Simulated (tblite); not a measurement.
Compound: C5H13BOSi.
Atom-mapped SMILES: `[BH2:1][C@H:2]1[CH2:3][O:4][Si:5]([CH3:6])([CH3:7])[CH2:8]1` (hydrogens: H9, H10 on B1; H11 on C2; H12, H13 on C3; H14, H15, H16 on C6; H17, H18, H19 on C7; H20, H21 on C8)

Computed with GFN2-xTB (tblite), gas phase: L-BFGS steps from a force-field or distance-geometry start until the largest atomic force falls under 0.01 eV/Å.

Step 27: E = -663.2698 eV
```
atom  x, y, z in Å  |  force x, y, z in eV/Å
B1      3.0011   -0.1013    0.6064   -0.014   0.071  -0.043
C2      1.6811    0.3104   -0.1377   -0.030   0.042  -0.030
C3      1.1589   -0.9254   -0.9254    0.042   0.034  -0.008
O4     -0.1618   -0.6902   -1.3234   -0.047  -0.110   0.012
Si5    -1.0310    0.0807   -0.1523    0.014   0.005  -0.004
C6     -1.9297   -1.2131    0.9276    0.020   0.016  -0.033
C7     -2.2596    1.3064   -0.9087    0.025  -0.043  -0.006
C8      0.4963    0.8826    0.6701    0.021  -0.045   0.015
H9      3.9092   -0.4068   -0.0694    0.013  -0.026   0.140
H10     3.0827   -0.1296    1.7748   -0.006   0.002  -0.103
H11     1.9138    1.0412   -0.9208    0.001   0.032   0.008
H12     1.7524   -1.1240   -1.8186    0.050   0.123  -0.071
H13     1.2115   -1.8266   -0.3026   -0.152   0.030   0.088
H14    -3.0015   -1.0402    0.9402    0.048   0.011   0.069
H15    -1.5729   -1.2231    1.9532   -0.066  -0.002  -0.005
H16    -1.7655   -2.2020    0.5097   -0.018  -0.041   0.044
H17    -2.9951    0.7917   -1.5169    0.021   0.031  -0.016
H18    -2.7889    1.8130   -0.1079    0.008   0.029  -0.081
H19    -1.7659    2.0508   -1.5251   -0.071  -0.003   0.013
H20     0.4779    1.9704    0.5965    0.078  -0.054   0.014
H21     0.5780    0.6520    1.7300    0.063  -0.099  -0.004
```

Step 28: E = -663.2738 eV
```
atom  x, y, z in Å  |  force x, y, z in eV/Å
B1      3.0014   -0.0997    0.6040   -0.047   0.053  -0.060
C2      1.6815    0.3134   -0.1386   -0.063   0.038  -0.028
C3      1.1584   -0.9210   -0.9284    0.031   0.011  -0.021
O4     -0.1646   -0.6888   -1.3265    0.030  -0.100   0.041
Si5    -1.0317    0.0798   -0.1534    0.108  -0.043   0.092
C6     -1.9311   -1.2131    0.9298    0.025   0.019  -0.023
C7     -2.2568    1.3019   -0.9107    0.017  -0.025   0.004
C8      0.4975    0.8819    0.6734   -0.012  -0.039   0.009
H9      3.9077   -0.4121   -0.0669    0.054  -0.029   0.088
H10     3.0833   -0.1321    1.7694   -0.008   0.012  -0.027
H11     1.9136    1.0466   -0.9192   -0.002   0.037   0.000
H12     1.7525   -1.1149   -1.8236    0.024   0.103  -0.027
H13     1.2103   -1.8222   -0.3034   -0.137   0.055   0.038
H14    -3.0015   -1.0321    0.9408    0.039  -0.006   0.065
H15    -1.5783   -1.2217    1.9578   -0.059   0.001  -0.041
H16    -1.7723   -2.2056    0.5158   -0.020  -0.001   0.050
H17    -2.9883    0.7847   -1.5177   -0.037   0.006  -0.056
H18    -2.7864    1.8091   -0.1126   -0.026   0.051  -0.045
H19    -1.7644    2.0445   -1.5269   -0.039   0.040  -0.026
H20     0.4784    1.9712    0.6029    0.074  -0.095   0.021
H21     0.5817    0.6471    1.7337    0.051  -0.088  -0.055
```

Step 29: E = -663.2781 eV
```
atom  x, y, z in Å  |  force x, y, z in eV/Å
B1      3.0006   -0.0974    0.6004   -0.062   0.028  -0.057
C2      1.6810    0.3171   -0.1402   -0.062   0.020  -0.030
C3      1.1585   -0.9162   -0.9321    0.007  -0.003  -0.018
O4     -0.1670   -0.6895   -1.3288    0.074  -0.064   0.058
Si5    -1.0305    0.0782   -0.1529    0.145  -0.073   0.135
C6     -1.9320   -1.2125    0.9315    0.015   0.006   0.000
C7     -2.2536    1.2965   -0.9125    0.003  -0.002   0.001
C8      0.4988    0.8802    0.6769   -0.027  -0.033  -0.001
H9      3.9067   -0.4179   -0.0626    0.088  -0.030   0.026
H10     3.0834   -0.1340    1.7630   -0.017   0.025   0.047
H11     1.9135    1.0533   -0.9172   -0.012   0.043  -0.014
H12     1.7532   -1.1036   -1.8292    0.004   0.067   0.013
H13     1.2061   -1.8161   -0.3036   -0.088   0.063  -0.012
H14    -3.0009   -1.0236    0.9425    0.021  -0.017   0.048
H15    -1.5849   -1.2202    1.9617   -0.035   0.005  -0.050
H16    -1.7796   -2.2090    0.5229   -0.019   0.033   0.048
H17    -2.9818    0.7772   -1.5195   -0.073  -0.014  -0.076
H18    -2.7843    1.8060   -0.1183   -0.053   0.061  -0.009
H19    -1.7633    2.0382   -1.5290   -0.007   0.069  -0.057
H20     0.4803    1.9700    0.6098    0.060  -0.105   0.031
H21     0.5868    0.6403    1.7366    0.038  -0.078  -0.082
```

Step 30: E = -663.2822 eV
```
atom  x, y, z in Å  |  force x, y, z in eV/Å
B1      2.9997   -0.0968    0.5953   -0.035   0.000  -0.026
C2      1.6798    0.3224   -0.1412   -0.021  -0.005  -0.034
C3      1.1609   -0.9093   -0.9370   -0.010  -0.026  -0.014
O4     -0.1683   -0.6923   -1.3275    0.090  -0.019   0.059
Si5    -1.0273    0.0750   -0.1484    0.097  -0.064   0.105
C6     -1.9355   -1.2105    0.9353   -0.007  -0.011   0.025
C7     -2.2502    1.2892   -0.9160   -0.014   0.018  -0.005
C8      0.4997    0.8776    0.6821   -0.015  -0.029  -0.011
H9      3.9066   -0.4274   -0.0605    0.084  -0.019  -0.021
H10     3.0875   -0.1387    1.7564   -0.036   0.039   0.081
H11     1.9130    1.0635   -0.9130   -0.025   0.045  -0.026
H12     1.7560   -1.0842   -1.8380   -0.029   0.023   0.067
H13     1.2068   -1.8099   -0.3077   -0.021   0.074  -0.067
H14    -3.0024   -1.0126    0.9462    0.000  -0.018   0.024
H15    -1.5957   -1.2177    1.9673    0.001   0.010  -0.031
H16    -1.7918   -2.2114    0.5338   -0.013   0.051   0.032
H17    -2.9754    0.7665   -1.5242   -0.070  -0.019  -0.064
H18    -2.7848    1.8033   -0.1276   -0.059   0.047   0.003
H19    -1.7629    2.0310   -1.5347    0.017   0.063  -0.062
H20     0.4824    1.9671    0.6191    0.038  -0.084   0.041
H21     0.5929    0.6321    1.7399    0.030  -0.076  -0.076
```

Task: Estimate the geometry and energy of step 31. (The exact step hangs on the optimiser's Hessian estimate; all steps are aligned on step 30, rigid shifts and turns removed.)

Result: E = -663.2847 eV, largest force 0.108 eV/Å
```
atom  x, y, z in Å  |  force x, y, z in eV/Å
B1      2.9977   -0.0973    0.5914    0.007  -0.005   0.008
C2      1.6786    0.3257   -0.1433    0.025  -0.012  -0.030
C3      1.1615   -0.9048   -0.9406   -0.016   0.012   0.014
O4     -0.1680   -0.6937   -1.3267    0.028   0.023   0.039
Si5    -1.0239    0.0721   -0.1442    0.013  -0.028   0.031
C6     -1.9368   -1.2096    0.9378   -0.022  -0.016   0.039
C7     -2.2475    1.2848   -0.9182   -0.021   0.026  -0.022
C8      0.5004    0.8753    0.6846    0.013  -0.034  -0.014
H9      3.9085   -0.4328   -0.0570    0.062  -0.011  -0.047
H10     3.0882   -0.1394    1.7527   -0.054   0.043   0.083
H11     1.9112    1.0700   -0.9119   -0.030   0.044  -0.033
H12     1.7562   -1.0729   -1.8409   -0.006  -0.015   0.030
H13     1.2044   -1.8022   -0.3109    0.035   0.000  -0.045
H14    -3.0020   -1.0062    0.9482   -0.027  -0.010   0.012
H15    -1.6014   -1.2164    1.9700    0.026   0.014   0.005
H16    -1.7997   -2.2130    0.5420    0.000   0.039   0.008
H17    -2.9717    0.7599   -1.5278   -0.042  -0.007  -0.035
H18    -2.7851    1.8018   -0.1329   -0.052   0.031  -0.002
H19    -1.7623    2.0276   -1.5392    0.017   0.031  -0.039
H20     0.4850    1.9637    0.6268    0.017  -0.043   0.040
H21     0.5978    0.6245    1.7397    0.026  -0.080  -0.041
```

The energy changes by -0.0025 eV. The first-order estimate −F·Δx gives -0.0039 eV and the mean of the old and new forces, exact on a quadratic surface, -0.0025 eV. The step makes an angle of 70° with the force vector and moves no atom by more than 0.012 Å.

What follows is the cost of the whole relaxation. Time: 2.0 s of wall time. Hardware: an Arm Neoverse V1 with one thread, no GPU, on a shared host.
